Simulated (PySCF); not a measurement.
These are PBE-D3(BJ)/def2-TZVP // B3LYP-D3(BJ)/def2-SVP run with PySCF values and carry that method's errors. Isolated molecules, 0 K electronic values unless said otherwise. One relaxed conformer stands for a flexible species; it need not be the lowest. Delta-SCF ions had no search for a lower state. 

Reference species: [B(CH3)3(CH3OH)] (neutral, multiplicity 1).

- vertical ionisation energy (Delta-SCF) = 9.22 eV
- LUMO = -0.56 eV

Changed species: [B(CH3)3(H2S)] (adduct with H2S; the reference has adduct with CH3OH).

Q: Give the shifts of the vertical ionisation energy (Delta-SCF) and LUMO.

A: the vertical ionisation energy (Delta-SCF) increases by 0.07 eV, to 9.29 eV; the LUMO decreases by 0.55 eV, to -1.11 eV.
